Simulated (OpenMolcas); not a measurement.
**Pa4+: moving or changing the point charges**

Pa4+ among 12 point charges of -2 e arranged as a cuboctahedron (Oh), 2.46 Å from the ion.

* Program: OpenMolcas
* Method: CASSCF
* Basis: ANO-RCC-VDZP [8s7p5d3f1g]
* Scalar Hamiltonian: DKH2, point nucleus
* Active space: 1 electron in 7 orbitals (5f)
* State averaging: 2S+1 = 2 odd, 7 roots
* Spin-orbit coupling: state interaction with AMFI integrals over the reference wave functions

Runs around this geometry, states (labels of O, the rotations of Oh). Energies in cm-1 above the lowest state or level, χT in cm3 K/mol; under a threefold ground state the first gap can be a small split of the lowest multiplet, not the spin-orbit step.

```
R (Å)  Ground state  First state of that spin  First gap with spin-orbit (degeneracies)  Width of lowest J  χT at 300 K
 2.46           2T1                  2A2 1424                               1011 (4, 2)               1011        0.578
 2.59           2T1                  2A2 1095                              745.0 (4, 2)                745        0.634
 2.94           2T1                 2T2 588.0                              374.6 (4, 2)                375        0.733
```

Taking the width of the lowest J multiplet as R^-n, n = -ln(375 / 1011) / ln(2.94 / 2.46) = 5.6 between the shortest and longest distance.

Point charges carry no covalency, so the field is a model and not that of real ligands. No measured value stands beside these numbers.

Time and hardware: 3 timed runs behind this took 1.9 to 3.1 s of wall time each, on one thread (processor not recorded). Launch command of the longest: `OMP_NUM_THREADS=1 MOLCAS_MEM=2252 MOLCAS_PROJECT=a pymolcas a.inp > a.log`.
